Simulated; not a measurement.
All-electron atom: Se III in [Ar] 3d9 4s2 4p2 5s1 (not the ground configuration).

Method: scalar-relativistic Kohn-Sham, BP86, spin-polarised, spherical densities, finite nucleus; open shells are filled with parallel spins first; Fermi nuclear charge, rms radius 4.14 fm; computed with a radial shooting solver on a logarithmic mesh with Libxc functionals.

Energy parts (hartree):
part                       energy
total                 -2426.86093
kinetic                2476.61437
electron-nucleus      -5804.21497
Hartree                 987.71673
exchange-correlation    -86.97706

Orbitals (lengths in bohr, moments of r in powers of bohr; r(max) is where P^2 peaks; r(90%) holds 90 % of the orbital's charge):
orbital	occ.	eigenvalue (hartree)	<1/r>	r(90%)	<r>	r(max)
1s up	1	-461.3134	34.56	0.0788	0.04408	0.02880
1s down	1	-461.3063	34.56	0.0788	0.04408	0.02880
2s up	1	-60.77646	7.632	0.303	0.1959	0.1645
2s down	1	-60.73668	7.634	0.303	0.1959	0.1644
2p up	3	-53.65638	7.474	0.279	0.1711	0.1317
2p down	3	-53.62317	7.476	0.279	0.1711	0.1317
3s up	1	-9.41522	2.512	0.847	0.5690	0.5001
3s down	1	-9.35038	2.509	0.847	0.5693	0.5004
3p up	3	-7.18237	2.366	0.888	0.5819	0.4973
3p down	3	-7.11691	2.363	0.888	0.5823	0.4978
3d up	5	-3.50109	2.089	0.996	0.6059	0.4459
3d down	4	-3.43131	2.088	0.995	0.6060	0.4467
4s up	1	-1.71255	0.8370	2.32	1.590	1.408
4s down	1	-1.61538	0.8379	2.33	1.592	1.403
4p up	2	-1.21422	0.7233	2.69	1.818	1.577
4p down	0	-1.11870	0.7187	2.73	1.835	1.579
5s up	1	-0.53614	0.3475	5.32	3.757	3.523

The highest occupied level is 5s up at -14.589 eV. The configuration is held as typed, so some empty levels lie below it. Summed over all electrons, <r^2> = 36.54 bohr^2, which gives a Langevin (diamagnetic) susceptibility term of -28.9 x 10^-6 cm^3/mol. The electron density at the nucleus is 4.034e+04 e/bohr^3 (large components only). Spin moment in Bohr magnetons: 4. The spin density at the nucleus is 6.892 e/bohr^3 (1s -0.285, 2s -1.268, 3s 0.940, 4s -0.276, 5s 7.781). The density falls to 0.001 e/bohr^3 at r = 4.53 bohr.

Time and hardware: the calculation behind this took 0.18 s of wall time on one thread (processor not recorded).
